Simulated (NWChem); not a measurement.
|  | SMILES | formula | geometry optimised at |
|---|---|---|---|
| A | OB(F)I | BHOIF | PBE0/def2-SVP |
| B | [O]([Au]<-[OH2])C | CH5AuO2 | PBE0/def2-SVP |
| C | [Ga]([OH])([Br])[F] | GaHOBrF | PBE0/def2-SVP |
| D | [NH]=[Hf]([F])[Cl] | HfNHClF | PBE0/def2-SVP |

### Question
Rank by dipole moment, lowest first, as NWChem gives it at MN15/def2-SVP; def2 core potentials past Kr. Flexible species stand in one conformer each, which need not be the lowest.

### Answer
C (1.16 D), A (2.24 D), D (3.74 D), B (6.26 D)
